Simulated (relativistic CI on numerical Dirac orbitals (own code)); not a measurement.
Energy levels of Sg⁴⁺

These numbers are calculated, not measured: Dirac-Coulomb-Breit CI, orbitals from a KLI potential per configuration, model QED (radiative potential, 1s self-energy scaled to tabulated hydrogen-like ionisation energies), valence Slater integrals scaled by 0.85, P86 correlation energy added to each configuration (own radial code, finite nucleus).

Configurations in the expansion (outside the closed core [Xe] 4f14 5d10 6s2): 5f14.6p6.6d2, 5f14.6p6.6d.7s, 5f14.6p6.7s2, 5f14.6p6.6d.7p, 5f14.6p6.6d.6f, 5f14.6p6.7s.7p, 5f14.6p6.6d.6g, 5f14.6p6.6d.7d, 5f14.6p6.6f2, 5f14.6p6.6d.8s, 5f14.6p6.6d.8p, 5f14.6p6.7s.8s, 5f14.6p6.7p2, 5f14.6p6.6f.7s, 5f14.6p5.6d3, 5f14.6p6.6d.9s, 5f14.6p6.6d.8d, 5f14.6p6.5g2, 5f13.6p6.6d3, 5f14.6p6.6d.5g, 5f14.6p6.6d.9p, 5f13.6p6.6d2.7s, 5f14.6p6.6g2, 5f14.6p6.5g.7s, 5f14.6p6.7p.8s, 5f14.6p6.6f.7p, 5f13.6p6.6d2.5g, 5f14.6p6.5g.8s, 5f14.6p5.6d2.6f, 5f14.6p6.6g.7s. Double excitations out of closed p, d and f shells are left out; levels of such configurations are missing from the list, as are those of other unlisted configurations, and high levels can miss mixing partners. These lack a partner that the ground configuration has and come out too high: 5f13.6p6.6d2.7s, 5f13.6p6.6d2.5g, 5f14.6p5.6d2.6f.

The lowest level is 5f14.6p6.6d2 3F_2, with 81 % of that term; Hund's rules for 5f14.6p6.6d2 give 3F with J = 2, in agreement.

```tsv
No.	Configuration	Term	J	E (eV)	%	Next component (%)	Landé g
1	5f14.6p6.6d2	3F	2	0.0000	81	17 1D	0.736
2	5f14.6p6.6d2	3F	3	1.4011	100		1.083
3	5f14.6p6.6d2	3P	0	1.5699	84	15 1S	
4	5f14.6p6.6d2	1D	2	2.0429	45	29 3P	1.092
5	5f14.6p6.6d2	3F	4	2.2599	69	31 1G	1.172
6	5f14.6p6.6d2	3P	1	2.5486	100		1.501
7	5f14.6p6.6d.7s	3D	1	3.2311	100		0.499
8	5f14.6p6.6d.7s	3D	2	3.4204	48	34 5f14.6p6.6d2 3P	1.252
9	5f14.6p6.6d2	1G	4	3.6486	68	31 3F	1.078
10	5f14.6p6.6d.7s	3D	2	3.9595	40	34 5f14.6p6.6d2 3P	1.229
11	5f14.6p6.6d.7s	3D	3	4.8800	100		1.334
12	5f14.6p6.6d2	1S	0	5.3448	58	28 5f14.6p6.7s2 1S	
13	5f14.6p6.6d.7s	1D	2	6.2257	75	13 5f14.6p6.6d2 1D	1.023
14	5f14.6p6.7s2	1S	0	8.1087	70	26 5f14.6p6.6d2 1S	
15	5f14.6p6.6d.7p	3F°	2	10.7165	72	22 1D°	0.770
16	5f14.6p6.6d.7p	3D°	1	11.3057	52	26 1P°	0.822
17	5f14.6p6.6d.7p	3P°	2	12.8641	39	39 3D°	1.255
18	5f14.6p6.6d.7p	3F°	3	12.9626	55	23 3D°	1.123
19	5f14.6p6.7s.7p	3P°	0	13.5791	95	4 5f14.6p6.6d.7p 3P°	
20	5f14.6p6.7s.7p	3P°	1	14.3797	65	18 5f14.6p6.6d.7p 3D°	1.247
21	5f14.6p6.6d.7p	3D°	2	15.2271	47	26 1D°	1.032
22	5f14.6p6.6d.7p	3F°	3	15.6305	43	34 1F°	1.109
23	5f14.6p6.6d.7p	3P°	1	15.9009	54	22 3D°	1.234
24	5f14.6p6.6d.7p	3P°	0	16.0175	95	4 5f14.6p6.7s.7p 3P°	
25	5f14.6p6.6d.7p	3F°	4	17.0647	100		1.250
26	5f14.6p6.6d.7p	3P°	2	17.1913	53	34 1D°	1.276
27	5f14.6p6.6d.7p	3D°	3	17.3066	54	44 1F°	1.184
28	5f14.6p6.6d.7p	1P°	1	17.5737	50	28 3P°	1.141
29	5f14.6p6.7s.7p	3P°	2	18.5698	99	1 5f14.6p6.6d.7p 3P°	1.500
30	5f14.6p6.7s.7p	1P°	1	20.9136	71	12 5f14.6p6.6d.7p 1P°	1.055
31	5f14.6p6.7p2	3P	0	23.4739	63	20 1S	
32	5f14.6p6.6d.8s	3D	1	24.1713	59	29 5f14.6p6.6d.7d 3D	0.567
33	5f14.6p6.6d.8s	3D	2	24.3157	59	33 1D	1.107
34	5f14.6p6.6d.7d	3G	3	24.3412	71	25 1F	0.834
35	5f14.6p6.6d.8s	3D	1	24.4629	40	34 5f14.6p6.6d.7d 3D	0.661
36	5f14.6p6.6d.7d	3F	2	24.7180	76	17 1D	0.760
37	5f14.6p6.6d.7d	3F	3	24.9197	32	26 1F	1.048
38	5f14.6p6.6d.7d	3D	2	25.0429	63	15 3P	1.189
39	5f14.6p6.6d.6f	3H°	4	25.0985	48	39 1G°	0.929
40	5f14.6p6.6d.7d	3S	1	25.1561	35	34 3P	1.493
41	5f14.6p6.6d.7d	3G	4	25.1641	72	20 1G	1.056
42	5f14.6p6.6d.6f	3F°	2	25.2057	67	25 1D°	0.786
43	5f14.6p6.6d.6f	3H°	4	25.3036	40	30 3G°	0.979
44	5f14.6p6.6d.6f	3G°	3	25.3606	47	44 3F°	0.934
45	5f14.6p6.6d.6f	1F°	3	25.5972	30	25 3G°	1.022
46	5f14.6p6.6d.6f	3H°	5	25.6133	75	13 1H°	1.048
47	5f14.6p6.6d.7d	3P	0	25.7536	63	20 1S	
48	5f14.6p6.6d.6f	3P°	2	25.8884	44	29 3D°	1.265
49	5f14.6p6.6d.8s	3D	3	26.0341	85	8 5f14.6p6.6d.7d 3D	1.315
50	5f14.6p6.6d.8s	1D	2	26.1068	46	24 3D	1.041
51	5f14.6p6.6d.6f	3D°	1	26.1215	55	20 3P°	0.811
52	5f14.6p6.6d.7d	3F	3	26.2598	60	27 1F	1.046
53	5f14.6p6.6d.7d	3P	1	26.4880	42	17 1P	1.321
54	5f14.6p6.6d.7d	3P	2	26.5078	26	23 3D	1.168
55	5f14.6p6.6d.7d	3F	4	26.5471	39	34 1G	1.111
56	5f14.6p6.6d.7d	3D	3	26.5894	66	20 1F	1.257
57	5f14.6p6.6d.7d	3G	5	26.7135	100		1.200
58	5f14.6p6.6d.6f	1G°	4	26.7917	44	44 3F°	1.100
59	5f14.6p6.6d.7d	3S	1	26.8018	44	41 1P	1.465
60	5f14.6p6.6d.6f	3H°	6	26.9533	100		1.167
61	5f14.6p6.6d.6f	3G°	4	27.0470	60	28 3F°	1.091
62	5f14.6p6.6d.6f	1D°	2	27.0991	43	27 3F°	0.966
63	5f14.6p6.6d.7d	3F	4	27.1297	53	45 1G	1.133
64	5f14.6p6.6d.6f	3F°	3	27.1391	34	23 3D°	1.060
65	5f14.6p6.6d.8p	3F°	2	27.2517	70	21 1D°	0.781
66	5f14.6p6.6d.6f	3G°	5	27.2599	79	17 3H°	1.168
67	5f14.6p6.6d.7d	3P	2	27.3225	49	42 1D	1.235
68	5f14.6p6.6d.8p	3D°	1	27.3805	50	26 1P°	0.774
69	5f14.6p6.6d.6f	3D°	3	27.5722	47	40 1F°	1.150
70	5f14.6p6.6d.6f	3P°	2	27.6492	47	41 3D°	1.306
```

Energies count from the lowest computed level; ° marks odd parity.

The mean weight of the leading LS term, summed over parents, in these 70 levels is 62 %, and that of the leading jj configuration (from the same eigenvectors) 84 %, so jj coupling describes them better and the LS labels are nominal.

At this charge configurations can still be misplaced by up to about 7 % of their energy. Levels and lines within the n = 5 or 6 shells can be off by up to 10 % or somewhat more, and those that change n by about 2 %, since core polarisation is missing.

LS names give the leading component of a level, which can be under half, so a name can repeat, a term be missing and a line seem to break the LS rules.

Cost: the run behind this took 6.7 s (wall time) on one thread of AMD EPYC 7R43 (Zen 3). The host was shared, so the time is rough.
